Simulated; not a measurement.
Reactions of C₂H₆ClIn (`ClC[CH2][InH2]`).

Isolated molecules relaxed with PBE0-D4/def2-TZVP; ΔE leaves out vibrations. CCSD(T)/CBS adds triple-zeta CCSD(T) − MP2 to the extrapolated MP2 energy (def2 sets, frozen cores). This one scheme is used for every species. DFT in def2-TZVPP. def2 core potentials past Kr. For Br, In outer-core shells are correlated without core-valence functions, which leaves a few kJ/mol of doubt a bond. Scalar relativity is left out up to krypton. Each species was taken in one conformer, which may not be the lowest. Close contacts that the SMILES don't draw, and that count in the energies: In···Cl 2.94 Å in `ClC[CH2][InH2]`.

```csv
reaction,CCSD(T)/CBS(def2) (eV)
`ClC[CH2][InH2]` + `CB(Cl)Cl` → `C[B](Cl)[InH2]` + `ClCCCl`,1.61
`ClC[CH2][InH2]` + `BO[Si](F)(F)Br` → `F[Si](F)(Br)[O][InH2]` + `BCCCl`,0.37
`ClC[CH2][InH2]` + `C=C=C[SiH3]` → `C=C=C([SiH3])CCl` + `[CH3][InH2]`,?
`ClC[CH2][InH2]` + HCl → `ClCCl` + `[CH3][InH2]`,0.56
`ClC[CH2][InH2]` → `[CH3][InH][CH2]Cl`,-0.08
`ClC[CH2][InH2]` + H₂ → `[CH3][InH2]` + `CCl`,-0.40
`ClC[CH2][InH2]` + `C#CC(=C)[SiH3]` → `C=[C]([SiH3])[InH2]` + `C#CCCCl`,0.16
`ClC[CH2][InH2]` + H₂S → `[SH][InH2]` + `CCCl`,?
`ClC[CH2][InH2]` + `C=CCCC` → `C=[CH][InH2]` + `CCCCCCl`,0.17
`ClC[CH2][InH2]` + H₂ → `C[CH2][InH2]` + HCl,?
```

Q: Fill in the missing values. (Estimate.)

A: the program gave: `ClC[CH2][InH2]` + `C=C=C[SiH3]` → `C=C=C([SiH3])CCl` + `[CH3][InH2]`: +0.12 eV; `ClC[CH2][InH2]` + H₂S → `[SH][InH2]` + `CCCl`: -1.14 eV; `ClC[CH2][InH2]` + H₂ → `C[CH2][InH2]` + HCl: -0.53 eV.

Largest T1 diagnostic: 0.014, for `[SH][InH2]`.

Wall-clock times of runs on species here (2 to 17 atoms): PBE0-D4/def2-TZVPP single point (25 runs), 0.05 to 15 s each on 2 to 4 threads, plus one NVIDIA H100 GPU for 2 of the runs; PBE0-D4/def2-TZVP vibrational analysis (18 runs), 0.15 s to 3.1 min each on 2 to 4 threads, plus one NVIDIA H100 GPU for 2 of the runs. They ran on various AMD EPYC, Arm Neoverse and Intel Xeon processors (where recorded). Some hosts and some GPUs were shared, and the program was a development build.
